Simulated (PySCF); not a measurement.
# C₆ coefficients of unlike pairs at PBE0

Calculated with PySCF 2.14 from the dipole response of each species, C₆(A,B) = (3/π) ∫ α_A(iu) α_B(iu) du, in atomic units, from isotropic polarisabilities. For ions this is the dispersion term alone; charge-induced terms of lower order in 1/R come first.

```
species   configuration                        basis     relativity  α (bohr³)  C₆ (like pair)
     Ra   [Rn] 7s2 (1S)   aug-cc-pVDZ-X2C (9s8p6d1f)  spin-free X2C      251.1            5024
     Pd  [Kr] 4d10 (1S)  aug-cc-pVTZ-DK (9s8p6d3f2g)  spin-free X2C      23.47           155.7
    V²⁺   [Ar] 3d3 (4F)    aug-cc-pVDZ-DK (7s6p4d2f)  spin-free X2C      4.360           12.44
   Al²⁺   [Ne] 3s1 (2S)      aug-cc-pVDZ-DK (5s4p2d)  spin-free X2C      14.32           38.68
```

Task: Estimate C₆ for Al²⁺ with Ra.

Result: The integral gives 411.2. The combination rule 2 C_A C_B / (C_A α_B/α_A + C_B α_A/α_B) gives 402.9 and the geometric mean 440.8.

No spin-orbit coupling is included.

The other pairs:

| pair | C₆ |
| --- | --- |
| Al²⁺, V²⁺ | 17.68 |
| V²⁺, Ra | 166.1 |
| Al²⁺, Pd | 72.37 |
| V²⁺, Pd | 42.39 |
| Pd, Ra | 731.8 |
